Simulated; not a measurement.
Question: Coulomb parameter of the 5f shell of the californium ion Cf+ in the model configuration [Rn] 5f8.5 6d1.5 7s1, as a second difference U = [E(n + 0.5) + E(n - 0.5) - 2 E(n)] / (0.5)^2 with all orbitals relaxed. "Bare": the charge of the atom changes with n. "Screened": the 6d shell takes up the change at fixed total charge, which measures U(5f,5f) + U(6d,6d) - 2 U(5f,6d). Method: scalar-relativistic Kohn-Sham, PBE, spin-unpolarised, spherical densities, point nucleus; computed with a radial shooting solver on a logarithmic mesh with Libxc functionals. Estimate both.

Answer: U(bare) = 12.825 eV, U(screened by 6d) = 3.115 eV, against the Slater integral F0(5f,5f) = 22.155 eV with frozen orbitals.

Time and hardware: 5 timed runs behind this took 0.23 s of wall time each, on one thread (processor not recorded).
